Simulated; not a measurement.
H$_{2}$S ··· C$_{5}$H$_{5}$N

The pair of H$_{2}$S (SMILES S, atoms 1–3) and C$_{5}$H$_{5}$N (SMILES c1ccncc1, atoms 4–14), both closed shells, in one local arrangement (a lower one may exist), relaxed at PBE0-D4/def2-TZVP:

| atom | x (Å) | y (Å) | z (Å) |
| --- | --- | --- | --- |
| S1 | 2.0721 | 0.1255 | -3.3681 |
| H2 | 1.4045 | -0.2466 | -2.2437 |
| H3 | 0.9525 | 0.1324 | -4.1063 |
| C4 | -0.9740 | 0.2389 | 1.8943 |
| C5 | -0.4835 | 1.2630 | 1.1011 |
| C6 | 0.1770 | 0.9311 | -0.0716 |
| N7 | 0.3624 | -0.3219 | -0.4720 |
| C8 | -0.1104 | -1.2986 | 0.2941 |
| C9 | -0.7843 | -1.0707 | 1.4837 |
| H10 | -1.4959 | 0.4575 | 2.8189 |
| H11 | -0.6076 | 2.3017 | 1.3818 |
| H12 | 0.5782 | 1.7027 | -0.7234 |
| H13 | 0.0584 | -2.3113 | -0.0606 |
| H14 | -1.1497 | -1.9037 | 2.0716 |

Basis: def2-TZVPPD, with def2-QZVPPD for the basis limit; cores frozen in the correlated methods. B3LYP uses VWN-RPA correlation. Extrapolation: Hartree–Fock as exp(−7.88 √X), correlation as X^−2.97. Interaction energies count from these two fragments, frozen as in the pair, with the counterpoise correction; negative means bound.

**Question.** What is the interaction energy by CCSD(T) at an estimated basis limit (MP2 extrapolated from triple and quadruple zeta, plus CCSD(T) − MP2 in triple zeta)? (To be estimated.)

**Answer.** By the calculation: -18.1 kJ/mol. Hartree–Fock alone gives -2.6 kJ/mol at the basis limit. It counts from the two fragments frozen as in the pair.

The same quantity by other methods in triple zeta, and each one's difference from that estimate:
```json
{"method": "PBE-D4", "E_int (kJ/mol)": "-23.2", "difference": "-5.1"}
{"method": "revPBE-D4", "E_int (kJ/mol)": "-21.3", "difference": "-3.2"}
{"method": "BLYP-D4", "E_int (kJ/mol)": "-20.7", "difference": "-2.6"}
{"method": "r2SCAN-D4", "E_int (kJ/mol)": "-19.9", "difference": "-1.8"}
{"method": "B97M-V", "E_int (kJ/mol)": "-18.0", "difference": "0.1"}
{"method": "PBE0-D4", "E_int (kJ/mol)": "-21.4", "difference": "-3.3"}
{"method": "B3LYP-D4", "E_int (kJ/mol)": "-20.1", "difference": "-2.0"}
{"method": "HSE06-D4", "E_int (kJ/mol)": "-21.3", "difference": "-3.2"}
{"method": "wB97X-V", "E_int (kJ/mol)": "-17.4", "difference": "0.7"}
{"method": "wB97M-V", "E_int (kJ/mol)": "-16.8", "difference": "1.3"}
{"method": "B2PLYP", "E_int (kJ/mol)": "-14.7", "difference": "3.4"}
{"method": "HF", "E_int (kJ/mol)": "-2.7", "difference": "15.4"}
{"method": "MP2", "E_int (kJ/mol)": "-18.9", "difference": "-0.8"}
{"method": "CCSD", "E_int (kJ/mol)": "-13.4", "difference": "4.7"}
{"method": "CCSD(T)", "E_int (kJ/mol)": "-16.0", "difference": "2.1"}
```
Differences are method less estimate.

**Question.** Which atoms make the shortest contact between the fragments?

**Answer.** H2 and N7, 2.06 Å apart.

Basis-set superposition shift (counterpoise-corrected less uncorrected): CCSD(T) 3.0; MP2 3.0; HF 0.3; PBE0-D4 0.4; wB97M-V 0.4 kJ/mol.

No T1 diagnostic of these runs exceeds 0.012. The restricted Hartree–Fock reference is unstable towards an unrestricted one at one or more of these structures.

For scale, one of the runs: CCSD(T)/def2-TZVPPD, 392 basis functions (an equivalent command: `dft run in.yaml --threads 2 --backend cuda`). Time: 24 s of wall clock on 2 CPU threads and a share of one NVIDIA H100; the host was shared. Peak host memory: 0.88 GiB.
